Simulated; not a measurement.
Reactions of FH3Sb2 (`[F][SbH][SbH2]`).

Program: an electronic-structure code. Geometries: PBE0-D4/def2-TZVP. ΔE: electronic, gas phase. CCSD(T)/CBS adds triple-zeta CCSD(T) − MP2 to the extrapolated MP2 energy (def2 sets, frozen cores). This one scheme is used for every species. Functionals use def2-TZVPP. Elements past krypton have def2 core potentials. For Sb outer-core shells are correlated without core-valence functions, which leaves a few kJ/mol of doubt a bond. One conformer a species, not always the lowest.

| reaction | B2PLYP (eV) |
| --- | --- |
| `[F][SbH][SbH2]` + `COCS` → `S[CH2][SbH2]` + `C[O][SbH][F]` | 0.02 |
| `[F][SbH][SbH2]` + `N[SiH](O)S` → `[F][SbH][SH]` + `N[SiH](O)[SbH2]` | 0.53 |
| `[F][SbH][SbH2]` + `CO[SiH](C)O` → `C[SiH](O)[SbH2]` + `C[O][SbH][F]` | 1.28 |
| `[F][SbH][SbH2]` + `FCS` → `[F][SbH][F]` + `S[CH2][SbH2]` | -0.39 |
| `[F][SbH][SbH2]` + `OB(O)[SiH3]` → `[F][SbH][SiH3]` + `O[B](O)[SbH2]` | 0.28 |
| `[F][SbH][SbH2]` + `NBS` → `N[BH][SbH2]` + `[F][SbH][SH]` | 0.74 |
| `[F][SbH][SbH2]` + `CC(F)S` → `C[CH](S)[SbH2]` + `[F][SbH][F]` | -0.23 |
| `[F][SbH][SbH2]` + `CBCOC` → `CB[CH2][SbH2]` + `C[O][SbH][F]` | -0.52 |
| `[F][SbH][SbH2]` + `COC(C)S` → `C[O][SbH][F]` + `C[CH](S)[SbH2]` | 0.15 |

**Question.** Give the CCSD(T)/CBS values in the same order. (Best estimate.)

**Answer.** The calculation gave: -0.04, 0.52, 1.23, -0.47, 0.25, 0.70, -0.34, -0.63, 0.07 eV.

Largest T1 diagnostic: 0.015, for `[F][SbH][F]`.

Wall times of runs on species here: CCSD(T)/def2-TZVPP single point (21 runs), 7 s to 4.1 min each. They ran on 2 to 4 threads of various AMD EPYC, Arm Neoverse and Intel Xeon processors (where recorded), plus one NVIDIA H100 GPU for 2 of the runs. Some shared hosts and GPUs; development build.
